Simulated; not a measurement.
Harmonic frequencies (cm⁻¹) at PBE0-D4/def2-TZVP from the program: 32, 94, 139, 153, 323, 417, 624, 713, 725, 854, 937, 940, 956, 965, 976, 994, 1034, 1141, 1181, 1279, 1313, 1389, 1458, 1494, 1733, 2201, 2206, 2259, 2987, 3036, 3151, 3169, 3241.

Each molecule was computed in one conformer, which needn't be the lowest.

Which molecule is it?
A. `C=CCO[SiH3]`
B. `CC(C)O[SiH]`
C. `CC(C)[Si]O`
D. `CC1(O)C[SiH2]1`

A.

Wall times of runs on species here: PBE0-D4/def2-TZVP vibrational analysis (4 runs), 2.1 to 3.2 min each. They ran on 4 threads of Arm Neoverse V1 or Arm Neoverse V2 (where recorded). Some shared hosts; development build.
